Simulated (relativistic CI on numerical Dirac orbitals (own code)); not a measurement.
Fl LXXXVI: q coefficients and field-shift factors

These numbers are calculated, not measured: Dirac-Coulomb-Breit CI, KLI orbitals optimised for each configuration, derivatives by finite differences, unscaled Slater integrals, QED left out (own radial code, finite nucleus).

Configurations in the expansion (outside the closed core [Ar]): 3d10.4s, 3d10.4p, 3d10.4d, 3d10.4f, 3d10.5s, 3d10.5p, 3d9.4s2, 3d10.5d. Levels of other configurations are missing.

With x = (α/α₀)² − 1 an excitation energy changes as ω = ω₀ + qx; K = 2q/ω₀ is the relative enhancement. Terms are leading LS components, so labels can repeat. The field-shift factor is F = δν/δ⟨r²⟩ for the transition from the lowest level.

Lowest level 3d10.4s 2S_1/2.

```csv
Level,ω₀ (cm⁻¹),q (cm⁻¹),K,F (GHz/fm²)
3d10.4p 2P°_1/2,1762930,167400,0.19,-111000
3d10.4p 2P°_3/2,10563491,1.598e+07,3.03,-146000
3d10.4d 2D_3/2,12948977,1.625e+07,2.51,-146000
3d10.4d 2D_5/2,14495746,1.794e+07,2.47,-146000
3d10.4f 2F°_5/2,16880191,1.786e+07,2.12,-144000
3d10.4f 2F°_7/2,17380186,1.834e+07,2.11,-144000
3d10.5s 2S_1/2,27930169,9.64e+06,0.69,-76600
3d10.5p 2P°_1/2,28791397,9.678e+06,0.672,-128000
3d9.4s2 2D_5/2,32402884,-1.916e+07,-1.18,152000
3d10.5p 2P°_3/2,32990579,1.704e+07,1.03,-145000
3d10.5d 2D_3/2,34151476,1.717e+07,1.01,-145000
3d10.5d 2D_5/2,34918677,1.8e+07,1.03,-144000
3d9.4s2 2D_3/2,36540259,-1.485e+07,-0.813,154000
```

At this charge energies of transitions that change n are usually good to better than 1 %, and those within a shell (Δn = 0) to a few per cent.
